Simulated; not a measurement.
Reactions of C₃H₅ClOSi, SMILES `C=C=C(Cl)O[SiH3]`.

Computed with an electronic-structure code on PBE0-D4/def2-TZVP structures; ΔE is electronic, products minus reactants. CCSD(T)/CBS is the MP2 limit (def2-TZVPP, def2-QZVPP) plus CCSD(T) − MP2 in def2-TZVPP, frozen cores. This one scheme is used for every species, atoms too. Functionals use def2-TZVPP. Open shells (•) are unrestricted, without spin–orbit coupling. Spin–orbit coupling would lower the free atoms: a little for C, Cl, O, Si. Each species was taken in one conformer, which may not be the lowest.

| reaction | PBE-D4 (kcal/mol) | HF/CBS(def2) (kcal/mol) | ωB97X-V (kcal/mol) | CCSD(T)/CBS(def2) (kcal/mol) |
| --- | --- | --- | --- | --- |
| `C=C=C(Cl)O[SiH3]` + `CNB[SiH3]` → `CN([SiH3])B[SiH3]` + `C=C=C(O)Cl` | 12.4 | 17.1 | 13.6 | 13.3 |
| `C=C=C(Cl)O[SiH3]` + H–F → `C=C=C(F)Cl` + `O[SiH3]` | 3.5 | 1.1 | 2.9 | 5.5 |
| `C=C=C(Cl)O[SiH3]` + H₂O → `C=C=C(O)Cl` + `O[SiH3]` | -0.4 | -1.8 | -0.5 | 0.7 |
| `C=C=C(Cl)O[SiH3]` + `BOB` → `BOB[SiH3]` + `C=C=C(O)Cl` | 20.6 | 30.3 | 25.2 | 26.1 |
| `C=C=C(Cl)O[SiH3]` + `C=C(O)F` → `C=C(F)O[SiH3]` + `C=C=C(O)Cl` | 0.0 | -1.0 | -0.3 | -0.1 |
| `C=C=C(Cl)O[SiH3]` + `O[SiH3]` → `[SiH3]O[SiH3]` + `C=C=C(O)Cl` | -4.1 | -7.5 | -4.9 | -4.7 |
| `C=C=C(Cl)O[SiH3]` + H₂S → `C=C=C(S)O[SiH3]` + HCl | -4.4 | -4.4 | -4.4 | -5.4 |
| `C=C=C(Cl)O[SiH3]` → 3 C• + Cl• + 5 H• + O• + Si• | 1040.8 | 719.7 | 1011.6 | 1008.4 |
| `C=C=C(Cl)O[SiH3]` → `C=C=C(O)Cl` + `[SiH2]` | 74.4 | 75.1 | 78.6 | 76.6 |
| `C=C=C(Cl)O[SiH3]` + `NCCO` → `OCCN[SiH3]` + `C=C=C(O)Cl` | 7.5 | 10.9 | 9.0 | 9.6 |

Largest T1 diagnostic: 0.014, for `[SiH2]`.

Wall-clock times of runs on species here (2 to 15 atoms): PBE-D4/def2-TZVPP single point (19 runs), 0.2 to 7.5 s each; PBE0-D4/def2-TZVP vibrational analysis (16 runs), 0.8 s to 4.9 min each. They ran on 2 to 4 threads of various AMD EPYC, Arm Neoverse and Intel Xeon processors (where recorded). Some hosts were shared with other jobs. The program was a development build.
